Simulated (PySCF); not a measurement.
Effect of structural changes

The calculation used TDA LC-wPBE/def2-SVP excited states, vertical, gas phase (PySCF 2.14.0). Geometry: GFN2-xTB.

Each molecule in one low-energy conformer.

Scalar relativity is left out, which matters for the atoms heavier than Zn.

(1) How does the vertical S1–T1 gap change along this series?
- COc1cccc2c(C=O)cccc12 (H replaced by OCH3)
- O=Cc1cccc2c([SiH3])cccc12 (H replaced by SiH3)
- O=Cc1cccc2c(Br)cccc12 (H replaced by Br)

Results:

(1) 
| molecule | S1 (eV) | S1 from | f(S1) | T1 (eV) | T1 from | S1 − T1 (eV) | S0–T1 spin-orbit coupling (cm⁻¹) | S1–T1 spin-orbit coupling (cm⁻¹) |
| --- | --- | --- | --- | --- | --- | --- | --- | --- |
| COc1cccc2c(C=O)cccc12 | 3.86 | HOMO−2→LUMO | 0.000 | 2.76 | HOMO→LUMO | 1.10 | 0.02 | 11.26 |
| O=Cc1cccc2c([SiH3])cccc12 | 3.83 | HOMO−2→LUMO | 0.000 | 2.76 | HOMO→LUMO | 1.06 | 0.04 | 11.32 |
| O=Cc1cccc2c(Br)cccc12 | 3.84 | HOMO−2→LUMO | 0.000 | 2.74 | HOMO→LUMO | 1.10 | 0.11 | 13.78 |

The vertical S1–T1 gap is lowest for O=Cc1cccc2c([SiH3])cccc12 and highest for O=Cc1cccc2c(Br)cccc12.

Time and hardware: 3 timed runs behind this (inputs of 20 to 24 atoms) took 2.1 to 2.3 min of wall time each, on one thread of Arm Neoverse V1 or Arm Neoverse V2. The hosts were shared, so the times are rough.
